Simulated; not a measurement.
The californium ion Cf+, configuration [Rn] 5f(5/2: 6, 7/2: 5) (not the ground configuration).

Calculated with a radial shooting solver on a logarithmic mesh with Libxc functionals: Dirac Kohn-Sham, relativistic LDA (MacDonald-Vosko exchange, VWN5 correlation), spin-unpolarised, spherical densities, finite nucleus; Fermi nuclear charge, rms radius 5.84 fm (estimated from 0.836 A^(1/3) + 0.57 fm).

Energy parts (eV):
total: -897254.39
kinetic: 1132783.48
electron-nucleus: -2350240.10
Hartree: 332080.10
exchange-correlation: -11877.87

Orbitals (lengths in bohr, moments of r in powers of bohr):
| orbital | occ. | eigenvalue (eV) | <1/r> |
|---|---|---|---|
| 1s1/2 | 2 | -134003.8 | 136.9 |
| 2s1/2 | 2 | -25668.81 | 35.14 |
| 2p1/2 | 2 | -24846.00 | 35.14 |
| 2p3/2 | 4 | -19669.07 | 24.45 |
| 3s1/2 | 2 | -6613.769 | 12.71 |
| 3p1/2 | 2 | -6230.291 | 12.63 |
| 3p3/2 | 4 | -5015.964 | 9.779 |
| 3d3/2 | 4 | -4409.660 | 9.692 |
| 3d5/2 | 6 | -4170.999 | 9.155 |
| 4s1/2 | 2 | -1744.698 | 5.460 |
| 4p1/2 | 2 | -1566.722 | 5.356 |
| 4p3/2 | 4 | -1239.622 | 4.374 |
| 4d3/2 | 4 | -956.8071 | 4.206 |
| 4d5/2 | 6 | -897.7039 | 4.016 |
| 4f5/2 | 6 | -523.0836 | 3.776 |
| 4f7/2 | 8 | -506.8096 | 3.705 |
| 5s1/2 | 2 | -397.8047 | 2.475 |
| 5p1/2 | 2 | -324.9014 | 2.365 |
| 5p3/2 | 4 | -241.2445 | 1.988 |
| 5d3/2 | 4 | -134.1955 | 1.768 |
| 5d5/2 | 6 | -121.7203 | 1.692 |
| 6s1/2 | 2 | -57.7615 | 1.017 |
| 6p1/2 | 2 | -36.6679 | 0.8932 |
| 6p3/2 | 4 | -24.4684 | 0.7226 |
| 5f5/2 | 6 | -7.0164 | 1.117 |
| 5f7/2 | 5 | -5.5007 | 1.068 |

The highest occupied level is 5f7/2 at -5.501 eV. The density falls to 0.001 e/bohr^3 at r = 3.90 bohr. The electron density at the nucleus is 1.008e+07 e/bohr^3.

Timing: the calculation behind this took 0.44 s on one thread (processor not recorded).
